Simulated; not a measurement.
Task: The nobelium ion No4+ is in [Rn] 5f12. All-electron calculation, non-relativistic Kohn-Sham, PBE, spin-polarised, spherical densities, point nucleus. Program: a radial shooting solver on a logarithmic mesh with Libxc functionals. Open shells are filled with parallel spins first. One electron is removed from 5f, 6p, 5d, 6s in turn, with full relaxation. Which removal costs least, and what does each cost?

Result: 6p 71.300 eV; 5f 72.972 eV; 6s 90.297 eV; 5d 211.03 eV. The 6p electron leaves first.

Timing: 5 timed runs behind this needed 0.24 to 0.26 s of wall time each (median 0.24 s), on one thread (processor not recorded).
